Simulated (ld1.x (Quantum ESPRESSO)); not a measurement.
# Building the PAW potential for germanium (Ge) (PBE, scalar-relativistic).

* Element: germanium
* Generator: ld1.x (Quantum ESPRESSO) 7.5
* Type: PAW
* Functional: PBE
* Relativity: scalar-relativistic
* Frozen core: [Ne]
* Valence charge: 22
* Reference configuration: 3s2 3p6 3d10 4s2 4p0 (charge +2)
* Partial waves: 3s (bound): rcut 1.20, rcutus 1.30 bohr; 4s (bound): rcut 1.20, rcutus 1.30 bohr; 3p (bound): rcut 0.90, rcutus 1.15 bohr; 4p (bound, empty): rcut 0.90, rcutus 1.15 bohr; 3d (bound): rcut 0.60, rcutus 0.65 bohr; 3d channel at -2.4 Ry: rcut 0.60, rcutus 0.65 bohr
* Local potential: all-electron potential smoothed inside 0.95 bohr (lloc = -1)
* Core correction: Bessel-smoothed model core inside 0.65 bohr
* Augmentation charge: PSQ, inside the norm-conserving radii

Does the generator finish with these settings?

Yes, a potential is produced and its reference levels are reproduced.

Is the overlap operator S = 1 + Σ q|β⟩⟨β| positive definite (Bessel basis up to 400 Ry)?

No: its lowest eigenvalue is -0.397, in the p channel, so the generalised eigenproblem breaks down once the basis is large enough.

Tests: 3s2 3p6 3d10 4s2 4p2; 3s2 3p6 3d10 4s2 4p1; 3s2 3p6 3d10 4s1 4p0; 3s2 3p6 3d10 4s2 4p2.3; 3s2 3p6 3d9 4s2 4p2; 3s2 3p5 3d10 4s2 4p2; 3s2 3p6 3d10 4s1 4p2. Which has the largest error in its energy relative to the reference configuration, and how large is it?

3s2 3p6 3d9 4s2 4p2, with +67 meV (all-electron minus pseudo) on +15.80 eV.

The ghost test of this file was not conclusive. Its overlap operator is not positive definite in a basis up to 400 Ry (lowest eigenvalue s -0.03, p -0.40), so the file is unfit for use: the generalised eigenproblem breaks down once the basis is large enough, and its test numbers describe a broken file.

Time and hardware: the calculation behind this took 3.8 s on one thread (processor not recorded).
